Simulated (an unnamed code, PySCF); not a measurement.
Species: PH, charge 0, multiplicity 3. SMILES: [PH]
Geometry from a B3LYP-D3(BJ)/def2-TZVP (unnamed code) optimisation:
```
P
H 1 1.4285
```
Charge 0, spin multiplicity 3.

HF/6-31G* beside other levels, property by property. Set-up: UHF or UKS for open shells; non-relativistic; 6-31G* and kin with 6d, 5d where marked; frozen cores in correlated levels; each state is the SCF solution reached for its charge and spin; spin-orbit terms left out; atomisation electronic, to ground-state atoms. CBS(X,Y): correlation extrapolated as X^-3; Hartree-Fock from the larger set (for Q and 5 zeta extrapolated as (X+1)exp(-9√X)). Ab initio and DFT rows: single points at B3LYP-D3(BJ) geometries (unnamed code), with unscaled harmonic terms from B3LYP/6-31G* at its own minima, enthalpies of formation by atomisation with measured atoms. Sets without +, aug- or the D of def2-TZVPD hold no diffuse functions, which anions need.

Coupled cluster (unnamed code) is a level with limits of its own, used here on species with T1 under 0.025 (0.045 for open shells) and stable references: (a) CCSD(T)/CBS(aug-cc-pV(T+d)Z,aug-cc-pV(Q+d)Z); (b) CCSD(T)/CBS(cc-pV(Q+d)Z,cc-pV(5+d)Z).

| property | HF/6-31G* (unnamed code) | M06-2X/6-31G* (5d) (PySCF) | B3LYP/def2-TZVPD (unnamed code) | M06-2X/def2-TZVPD (PySCF) | to compare with |
|---|---|---|---|---|---|
| enthalpy of formation at 298 K (kcal/mol) | 82.2 | 56.5 | 53.1 | 54.3 | 56.9 coupled cluster (b) |
| vertical electron affinity to the doublet (eV) | -0.64 | 0.45 | 0.80 | 0.76 | 1.02 coupled cluster (a) |
| atomisation energy (kcal/mol) | 48.0 | 73.7 | 77.1 | 75.9 | 73.3 coupled cluster (b) |

As the rows show:
- enthalpy of formation at 298 K: HF/6-31G* lies 25.3 kcal/mol above coupled cluster.
- vertical electron affinity to the doublet: HF/6-31G* lies 1.66 eV below coupled cluster.
- atomisation energy: HF/6-31G* lies 25.3 kcal/mol below coupled cluster.

The properties are those with a value to compare with, at most eight drawn at random. No case is left out for the size of its miss. Left out are saddle points of the reference geometry, anions that the best level run finds unbound, excited spin states, species near biochemistry, cases with under five habitual levels, runs that failed or whose electronic state is in doubt, and table entries that another table contradicts.
